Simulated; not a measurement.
The numbers below are computed, except where a source is named.
Ionisation ladder of radon, from Rn LXVII to Rn LXXXVI. Each ion is in the ground configuration listed by NIST, and IE = E(next ion) - E(this ion), with E = 0 for the bare nucleus. Code: a radial shooting solver on a logarithmic mesh with Libxc functionals. Model: scalar-relativistic Kohn-Sham, PBEsol, spin-polarised, spherical densities, finite nucleus; open shells are filled with parallel spins first (spin-orbit coupling, left out, can overturn this in heavy ions); Fermi nuclear charge, rms radius 5.6915 fm.

species     configuration  E (hartree)  IE, Delta-SCF (eV)  -e(HOMO) (eV)     HOMO  IE, NIST (eV)    kind  error (eV)
Rn LXVII         [Ar] 3d2  -18751.1634              7545.0         7466.5    3d up           7630  theory       -85.0
Rn LXVIII        [Ar] 3d1  -18473.8882              7710.0         7631.2    3d up           7800  theory       -90.0
Rn LXIX              [Ar]  -18190.5526              8468.4         8400.9       3p           8260  theory      +208.4
Rn LXX       [Ne] 3s2 3p5  -17879.3453              8613.8         8546.8  3p down           8410  theory      +203.8
Rn LXXI      [Ne] 3s2 3p4  -17562.7945              8756.6         8691.0  3p down           8570  theory      +186.6
Rn LXXII     [Ne] 3s2 3p3  -17240.9958              8944.9         8875.2    3p up           8710  theory      +234.9
Rn LXXIII    [Ne] 3s2 3p2  -16912.2751              9093.3         9024.0    3p up           9610  theory      -516.7
Rn LXXIV     [Ne] 3s2 3p1  -16578.1042              9238.9         9171.0    3p up           9780  theory      -541.1
Rn LXXV          [Ne] 3s2  -16238.5825             10155.0        10092.0       3s          10120  theory       +35.0
Rn LXXVI         [Ne] 3s1  -15865.3925             10317.3        10253.5    3s up          10290  theory       +27.3
Rn LXXVII            [Ne]  -15486.2381               22549          22362       2p          21770  theory      +778.7
Rn LXXVIII   [He] 2s2 2p5  -14657.5881               22944          22759  2p down          22160  theory      +783.8
Rn LXXIX     [He] 2s2 2p4  -13814.4200               23331          23150  2p down          22600  theory      +731.0
Rn LXXX      [He] 2s2 2p3  -12957.0222               23856          23661    2p up          22990  theory      +865.6
Rn LXXXI     [He] 2s2 2p2  -12080.3449               24261          24068    2p up          26310  theory     -2049.1
Rn LXXXII    [He] 2s2 2p1  -11188.7720               24658          24470    2p up          26830  theory     -2171.9
Rn LXXXIII       [He] 2s2  -10282.6034               27557          27405       2s          27490  theory       +67.4
Rn LXXXIV        [He] 2s1   -9269.8867               27967          27812    2s up        27903.1  theory       +64.3
Rn LXXXV             [He]   -8242.1036              111269         110639       1s       110846.3  theory      +422.5
Rn LXXXVI             1s1   -4153.0499              113010         112374    1s up         112842  theory      +168.0

Reference values: NIST Atomic Spectra Database (exp. = measured, semi-emp. = semi-empirical, theory = theoretical value adopted there). Errors are taken from the NIST values before rounding. The ionisation energy per charge of the ion left behind rises most, in proportion, at Rn LXXXV ([He]), from 332.95 to 1309.0 eV. Open shells are spherical and high-spin; term and fine-structure splittings are not resolved. Spin-orbit splitting is averaged out at the scalar-relativistic level.

Cost: 20 timed runs behind this took 0.02 to 0.11 s of wall time each (median 0.08 s), on one thread (processor not recorded).
